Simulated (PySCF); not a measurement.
(Me)3Si-S-SiH3, C3H12SSi2.
Geometry (PBE0-D3(BJ)/def2-SVP, Å), atoms numbered from 1 in this order:
```
atom  x, y, z in Å
Si1    0.252    0.243    0.475
C2     1.268   -1.110   -0.336
C3     0.827    0.557    2.230
C4     0.320    1.815   -0.545
S5    -1.819   -0.395    0.694
Si6   -2.218   -1.169   -1.260
H7     0.953   -1.296   -1.375
H8     2.330   -0.818   -0.359
H9     1.180   -2.055    0.221
H10    1.863    0.931    2.233
H11    0.789   -0.367    2.827
H12    0.191    1.309    2.723
H13   -0.289    2.607   -0.083
H14   -0.055    1.648   -1.566
H15    1.359    2.175   -0.619
H16   -1.745   -0.233   -2.327
H17   -3.696   -1.331   -1.366
H18   -1.566   -2.494   -1.488
```

The closed-shell ground state was solved at several levels (PySCF, density fitting, gas phase, non-relativistic).

| level | basis functions | total energy (Eh) | HOMO (eV) | LUMO (eV) | gap (eV) | dipole (D) |
| --- | --- | --- | --- | --- | --- | --- |
| PBE0/pcSseg-1 | 183 | -1098.2156 | -7.13 | 0.33 | 7.46 | 2.11 |
| CAM-B3LYP/def2-SVPD | 231 | -1098.3603 | -8.37 | 0.92 | 9.29 | 1.93 |

Task: Estimate the row for KT2/pcSseg-1, a basis of 183 functions; the other rows only guide the guess.

Result: Total energy -1109.0311 Eh, HOMO -6.01 eV, LUMO -0.64 eV, gap 5.37 eV, dipole 2.00 D.

Task: Over all these levels, which gives the widest orbital gap and which the narrowest?

Result: CAM-B3LYP/def2-SVPD (range-separated hybrid) has the widest, 9.29 eV, and KT2/pcSseg-1 (GGA) the narrowest, 5.37 eV. Functional and basis both differ between the two, so the spread mixes both effects.

Task: How far do the dipole and the HOMO energy spread over the levels?

Result: The dipole runs from 1.93 to 2.11 D (mean 2.01 D) and the HOMO from -8.37 to -6.01 eV.

Wall times with 18 atoms in the input: KT2/pcSseg-1 NMR shielding, 33 s; PBE0/pcSseg-1 NMR shielding, 35 s; TDDFT CAM-B3LYP/def2-SVPD, 66 s. They ran on one thread of Arm Neoverse V1. Each time covers all that its run computed. The hosts were shared with other jobs, which can slow a run.
